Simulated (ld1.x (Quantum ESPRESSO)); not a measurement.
**Pseudopotential generation for Bi (Z = 83): TM, PBE, scalar-relativistic.**

Input for ld1.x (Quantum ESPRESSO) 7.5:

```
&input
   title='Bi', zed=83., rel=1, dft='PBE', iswitch=3,
   config='[Xe] 4f14 5d10 6s2 6p3',
   nld=2, rlderiv=2.00, eminld=-3.0, emaxld=5.0, deld=0.02
 /
 &inputp
   pseudotype=2, tm=.true., lloc=0,
   nlcc=.true., rcore=1.55,
   file_pseudopw='Bi.UPF', file_wfcaegen='ae.wfc', file_wfcncgen='nc.wfc', file_beta='beta', file_chi='chi'
 /
2
6P  2  1   3.00   0.00  1.85  1.85  0.0
6S  1  0   2.00   0.00  1.55  1.55  0.0
 &test
   configts(1)='6s2 6p3'
 /
```

Command:

```bash
ld1.x < Bi.in > Bi.out
```

Resulting log (shortened: banner, matrices, multipoles, cross overlaps and the repeated all-electron block are left out):

```
Program LD1 v.7.5
     --------------------------- All-electron run ----------------------------

     Bi
     scalar relativistic calculation

     atomic number is 83.00
     dft =PBE   lsd =0 sic =0 latt =0  beta=0.20 tr2=1.0E-14
     Exchange-correlation= PBE
                           (   1   4   3   4   0   0   0)
     mesh =1283 r(mesh) = 100.09897 a.u. xmin = -7.00 dx = 0.01250
     1 Ry =  13.60569312 eV, c = 137.03599908

     n l     nl                  e(Ry)          e(Ha)          e(eV)
     1 0     1S 1( 2.00)     -6665.5073     -3332.7537    -90688.8472
     2 0     2S 1( 2.00)     -1197.5885      -598.7943    -16294.0217
     2 1     2P 1( 6.00)     -1024.1629      -512.0815    -13934.4465
     3 0     3S 1( 2.00)      -289.0843      -144.5421     -3933.1922
     3 1     3P 1( 6.00)      -239.5522      -119.7761     -3259.2741
     4 0     4S 1( 2.00)       -66.3549       -33.1775      -902.8047
     4 1     4P 1( 6.00)       -50.1307       -25.0653      -682.0624
     3 2     3D 1(10.00)      -189.8837       -94.9419     -2583.5000
     5 0     5S 1( 2.00)       -11.5973        -5.7987      -157.7897
     5 1     5P 1( 6.00)        -7.0454        -3.5227       -95.8579
     4 2     4D 1(10.00)       -31.6089       -15.8044      -430.0605
     4 3     4F 1(14.00)       -11.2154        -5.6077      -152.5933
     5 2     5D 1(10.00)        -1.9905        -0.9953       -27.0822
     6 0     6S 1( 2.00)        -1.0640        -0.5320       -14.4766
     6 1     6P 1( 3.00)        -0.3359        -0.1680        -4.5707

     final scf error:  3.7E-15 reached in  29 iterations

     Etot =  -43061.551493 Ry,  -21530.775746 Ha, -585882.255012 eV

     Ekin =   48864.622193 Ry,   24432.311096 Ha,  664837.054127 eV
     Encl = -107661.855134 Ry,  -53830.927567 Ha,-1464814.162009 eV
     Eh   =   16524.784288 Ry,    8262.392144 Ha,  224831.143949 eV
     Exc  =    -789.102840 Ry,    -394.551420 Ha,  -10736.291080 eV

     normalization and overlap integrals

     s(1S/1S) =  1.000000  <r> =   0.0158  <r2> =    0.0003  r(max) =   0.0096
     s(2S/2S) =  1.000000  <r> =   0.0665  <r2> =    0.0052  r(max) =   0.0561
     s(2P/2P) =  1.000000  <r> =   0.0605  <r2> =    0.0045  r(max) =   0.0471
     s(3S/3S) =  1.000000  <r> =   0.1716  <r2> =    0.0337  r(max) =   0.1582
     s(3P/3P) =  1.000000  <r> =   0.1737  <r2> =    0.0350  r(max) =   0.1582
     s(4S/4S) =  1.000000  <r> =   0.3770  <r2> =    0.1603  r(max) =   0.3565
     s(4P/4P) =  1.000000  <r> =   0.4026  <r2> =    0.1841  r(max) =   0.3748
     s(3D/3D) =  1.000000  <r> =   0.1575  <r2> =    0.0290  r(max) =   0.1295
     s(5S/5S) =  1.000000  <r> =   0.8309  <r2> =    0.7730  r(max) =   0.7739
     s(5P/5P) =  1.000000  <r> =   0.9481  <r2> =    1.0130  r(max) =   0.8553
     s(4D/4D) =  1.000000  <r> =   0.4225  <r2> =    0.2059  r(max) =   0.3795
     s(4F/4F) =  1.000000  <r> =   0.4410  <r2> =    0.2322  r(max) =   0.3434
     s(5D/5D) =  1.000000  <r> =   1.2346  <r2> =    1.7660  r(max) =   1.0316
     s(6S/6S) =  1.000000  <r> =   2.1725  <r2> =    5.3476  r(max) =   1.8798
     s(6P/6P) =  1.000000  <r> =   3.0603  <r2> =   10.8777  r(max) =   2.4441

     ------------------------ End of All-electron run ------------------------

     --------------------- Generating NC pseudopotential ---------------------

      Generating local pot.: lloc=0, matching radius rcloc =   1.5500

      Computing core charge for nlcc:

       r > 1.56 : true rho core
       r < 1.56 : rho core = a sin(br)/r    a=   8.67  b=   1.70

      Integrated core pseudo-charge :  10.85

      Wfc   6P  rcut= 1.833  Using Troullier-Martins method

     ------------------- End of pseudopotential generation -------------------

     Computing logarithmic derivative in   1.98860
     Computing logarithmic derivative in   1.98860
     Computing the partial wave expansion
       no projector for channel:   0
     R is outside the sphere for l=    1 j= 0.00

     ---------------------- Testing the pseudopotential ----------------------

     Bi
     scalar relativistic calculation

     atomic number is 83.00   valence charge is  5.00
     dft =PBE   lsd =0 sic =0 latt =0  beta=0.20 tr2=1.0E-14
     mesh =1283 r(mesh) = 100.09897 xmin = -7.00 dx = 0.01250

     n l     nl             e AE (Ry)        e PS (Ry)    De AE-PS (Ry)
     1 0     6S   1( 2.00)       -1.06401       -1.06401       -0.00001
     2 1     6P   1( 3.00)       -0.33594       -0.33593       -0.00001

     eps = 9.3E-15  iter = 14

     Etot =  -43061.551493 Ry,  -21530.775746 Ha, -585882.255012 eV
     Etotps =   -24.725374 Ry,     -12.362687 Ha,    -336.405851 eV

     Ekin =       3.327878 Ry,       1.663939 Ha,      45.278092 eV
     Encl =     -19.423829 Ry,      -9.711914 Ha,    -264.274653 eV
     Ehrt =       8.379517 Ry,       4.189758 Ha,     114.009132 eV
     Ecxc =     -17.186952 Ry,      -8.593476 Ha,    -233.840397 eV
     (Ecc =     -13.658203 Ry,      -6.829101 Ha,    -185.829312 eV)
     Epseu=       0.178012 Ry,       0.089006 Ha,       2.421976 eV

     ---------------------- End of pseudopotential test ----------------------
```

Generation and configuration tests took about 1.5 s on one core of a shared server CPU.

Transferability test of the new file with ld1.x, input:

```
&input
   title='Bi', zed=83., rel=1, dft='PBE', iswitch=2,
   config='[Xe] 4f14 5d10 6s2 6p3'
 /
 &test
   file_pseudo='Bi.UPF', nconf=8,
   configts(1)='6s2 6p3',
   configts(2)='6s2 6p2',
   configts(3)='6s2 6p1',
   configts(4)='6s2 6p0',
   configts(5)='6s2 6p3.3',
   configts(6)='6s0 6p5',
   configts(7)='6s1 6p0',
   configts(8)='6s2 6p2.5'
 /
```

```bash
ld1.x < Bi.test.in > Bi.test.out
```

Pseudopotential blocks of its output, shortened (energy terms left out):

```
     ---------------------- Testing the pseudopotential ----------------------

     n l     nl             e AE (Ry)        e PS (Ry)    De AE-PS (Ry)
     1 0     6S   1( 2.00)       -1.06401       -1.06401       -0.00001
     2 1     6P   1( 3.00)       -0.33594       -0.33593       -0.00001

     eps = 9.6E-15  iter = 14

     Etot =  -43061.551493 Ry,  -21530.775746 Ha, -585882.255013 eV
     Etotps =   -24.725374 Ry,     -12.362687 Ha,    -336.405851 eV

     ---------------------- End of pseudopotential test ----------------------

          ---------------------- Testing the pseudopotential ----------------------

     n l     nl             e AE (Ry)        e PS (Ry)    De AE-PS (Ry)
     1 0     6S   1( 2.00)       -1.62502       -1.62815        0.00312
     2 1     6P   1( 2.00)       -0.84073       -0.84239        0.00165

     eps = 5.9E-15  iter = 10

     Etot =  -43060.969920 Ry,  -21530.484960 Ha, -585874.342311 eV
     Etotps =   -24.142940 Ry,     -12.071470 Ha,    -328.481432 eV
     dEtot_ae =       0.581573 Ry
     dEtot_ps =       0.582434 Ry,   Delta E=      -0.000861 Ry

     ---------------------- End of pseudopotential test ----------------------

          ---------------------- Testing the pseudopotential ----------------------

     n l     nl             e AE (Ry)        e PS (Ry)    De AE-PS (Ry)
     1 0     6S   1( 2.00)       -2.25679       -2.26832        0.01153  !
     2 1     6P   1( 1.00)       -1.41074       -1.41802        0.00727  !

     eps = 1.7E-16  iter =  9

     Etot =  -43059.849300 Ry,  -21529.924650 Ha, -585859.095501 eV
     Etotps =   -23.017745 Ry,     -11.508873 Ha,    -313.172378 eV
     dEtot_ae =       1.702193 Ry
     dEtot_ps =       1.707629 Ry,   Delta E=      -0.005436 Ry

     ---------------------- End of pseudopotential test ----------------------

          ---------------------- Testing the pseudopotential ----------------------

     n l     nl             e AE (Ry)        e PS (Ry)    De AE-PS (Ry)
     1 0     6S   1( 2.00)       -2.93979       -2.96732        0.02753  !
     2 1     6P   1( 0.00)       -2.02934       -2.04853        0.01919  !

     eps = 3.2E-15  iter =  7

     Etot =  -43058.133641 Ry,  -21529.066820 Ha, -585835.752762 eV
     Etotps =   -21.288642 Ry,     -10.644321 Ha,    -289.646724 eV
     dEtot_ae =       3.417852 Ry
     dEtot_ps =       3.436732 Ry,   Delta E=      -0.018880 Ry

     ---------------------- End of pseudopotential test ----------------------

          ---------------------- Testing the pseudopotential ----------------------

     n l     nl             e AE (Ry)        e PS (Ry)    De AE-PS (Ry)
     1 0     6S   1( 2.00)       -0.91510       -0.91483       -0.00027
     2 1     6P   1( 3.30)       -0.20185       -0.20177       -0.00008

     eps = 5.9E-16  iter = 12

     Etot =  -43061.631878 Ry,  -21530.815939 Ha, -585883.348711 eV
     Etotps =   -24.805783 Ry,     -12.402891 Ha,    -337.499868 eV
     dEtot_ae =      -0.080385 Ry
     dEtot_ps =      -0.080409 Ry,   Delta E=       0.000023 Ry

     ---------------------- End of pseudopotential test ----------------------

          ---------------------- Testing the pseudopotential ----------------------

     n l     nl             e AE (Ry)        e PS (Ry)    De AE-PS (Ry)
     1 0     6S   1( 0.00)       -1.20873       -1.21903        0.01031  !
     2 1     6P   1( 5.00)       -0.43113       -0.43304        0.00191

     eps = 8.7E-15  iter =  7

     Etot =  -43060.044661 Ry,  -21530.022330 Ha, -585861.753514 eV
     Etotps =   -23.210048 Ry,     -11.605024 Ha,    -315.788788 eV
     dEtot_ae =       1.506832 Ry
     dEtot_ps =       1.515326 Ry,   Delta E=      -0.008494 Ry

     ---------------------- End of pseudopotential test ----------------------

          ---------------------- Testing the pseudopotential ----------------------

     n l     nl             e AE (Ry)        e PS (Ry)    De AE-PS (Ry)
     1 0     6S   1( 1.00)       -3.74284       -3.80681        0.06397  !
     2 1     6P   1( 0.00)       -2.75312       -2.79897        0.04585  !

     eps = 2.0E-17  iter =  7

     Etot =  -43054.796417 Ry,  -21527.398209 Ha, -585790.347524 eV
     Etotps =   -17.905607 Ry,      -8.952803 Ha,    -243.618194 eV
     dEtot_ae =       6.755076 Ry
     dEtot_ps =       6.819767 Ry,   Delta E=      -0.064691 Ry

     ---------------------- End of pseudopotential test ----------------------

          ---------------------- Testing the pseudopotential ----------------------

     n l     nl             e AE (Ry)        e PS (Ry)    De AE-PS (Ry)
     1 0     6S   1( 2.00)       -1.33379       -1.33484        0.00105
     2 1     6P   1( 2.50)       -0.57861       -0.57909        0.00048

     eps = 1.7E-15  iter = 12

     Etot =  -43061.323869 Ry,  -21530.661935 Ha, -585879.158035 eV
     Etotps =   -24.497545 Ry,     -12.248773 Ha,    -333.306085 eV
     dEtot_ae =       0.227624 Ry
     dEtot_ps =       0.227829 Ry,   Delta E=      -0.000205 Ry

     ---------------------- End of pseudopotential test ----------------------
```
